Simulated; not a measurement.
Consider the formal exchange of groups at a C–C bond: `C/C=C(/C)F` + `[NH2][SnH2][OH]` → `[CH3][SnH]([NH2])[OH]` + `C=C(C)F`.

Gas-phase electronic energies from the program, PBE0-D4/def2-TZVP geometries. CCSD(T)/CBS adds triple-zeta CCSD(T) − MP2 to the extrapolated MP2 energy (def2 sets, frozen cores). DFT in def2-TZVPP. B3LYP here is the variant with VWN-RPA as its local correlation; programs differ in this. Elements past krypton have def2 core potentials. For Sn outer-core shells are correlated without core-valence functions, which leaves a few kJ/mol of doubt a bond. Each species was taken in one conformer, which may not be the lowest.

Problem. Is it downhill or uphill in electronic energy at CCSD(T)/CBS, and by how much? (Best estimate.)

Solution. The calculation gave: Downhill: ΔE = -0.38 eV.

Problem. What do these levels give: r2SCAN-D4, B3LYP-D4, ωB97X-V, B2PLYP, HF/def2-TZVPP, MP2/def2-TZVPP, SCS-MP2/def2-TZVPP, CCSD/def2-TZVPP, CCSD(T)/def2-TZVPP, SCS-MP2/def2-QZVPP, HF/CBS(def2), MP2/CBS(def2)? (An estimate is asked.)

Solution. The program gave: r2SCAN-D4 -0.31, B3LYP-D4 -0.31, ωB97X-V -0.30, B2PLYP -0.34, HF/def2-TZVPP -0.27, MP2/def2-TZVPP -0.39, SCS-MP2/def2-TZVPP -0.36, CCSD/def2-TZVPP -0.34, CCSD(T)/def2-TZVPP -0.35, SCS-MP2/def2-QZVPP -0.38, HF/CBS(def2) -0.27, MP2/CBS(def2) -0.42 eV.

Largest T1 diagnostic among the species: 0.013.

In def2-TZVPP, CCSD(T) changes the Hartree–Fock value by −0.08 eV (the triples alone add −0.01 eV) and MP2 changes it by −0.12 eV.

Wall times of runs on species here (8 to 12 atoms): PBE0-D4/def2-TZVPP single point (4 runs), 1.2 to 2.4 s each; r2SCAN-D4/def2-TZVPP single point (4 runs), 1.9 to 4.5 s each; PBE0-D4/def2-TZVP relaxation (4 runs), 8 to 96 s each; PBE0-D4/def2-TZVP vibrational analysis (3 runs), 53 to 93 s each. They ran on 2 to 4 threads of various Arm Neoverse and Intel Xeon processors. The hosts were shared, so the times are rough. The program was a development build.
